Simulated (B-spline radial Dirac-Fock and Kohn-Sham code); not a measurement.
## The Mg-like isoelectronic sequence (12 electrons), Z = 100 to 110

The computed values come from a B-spline atomic structure program: Dirac-Fock energy differences between relaxed states, corrected for Breit and QED terms. Binding energies in eV, tabulated ground configurations ([Ne] 3s2 throughout). Correlation energy is missing from these numbers.

```tsv
ion	1s	2s	2p3/2	outermost level	NIST ionisation energy
Fm⁸⁸⁺	151496.3	36592.1	29828.1	14839.7 (3s)	14800 ± 300
Md⁸⁹⁺	155288.4	37584.0	30491.3	15230.0 (3s)	15200 ± 300
No⁹⁰⁺	159158.6	38599.1	31162.3	15628.6 (3s)	15600 ± 300
Lr⁹¹⁺	163103.8	39637.2	31841.1	16035.2 (3s)	16000 ± 300
Rf⁹²⁺	?	?	?	?	?
Db⁹³⁺	171254.6	41790.6	33222.4	16875.0 (3s)	16900 ± 400
Sg⁹⁴⁺	175460.3	42906.8	33925.0	17308.5 (3s)	17300 ± 400
Bh⁹⁵⁺	179756.7	44050.6	34635.4	17751.3 (3s)	17700 ± 400
Hs⁹⁶⁺	184149.7	45223.6	35353.8	18204.1 (3s)	18200 ± 400
Mt⁹⁷⁺	188626.5	46423.6	36080.3	18666.2 (3s)	18700 ± 400
Ds⁹⁸⁺	193205.8	47654.9	36814.7	19138.7 (3s)	19100 ± 500
```

Question: Fill in the row of Rf⁹²⁺.

Answer: 1s 167136.6, 2s 40701.0, 2p3/2 32527.8, outermost 16450.7 (3s), NIST 16400 ± 400 eV.

NIST's values are for the lowest levels; a dash marks a value that is missing or belongs to another shell. Their kind here: theoretical.
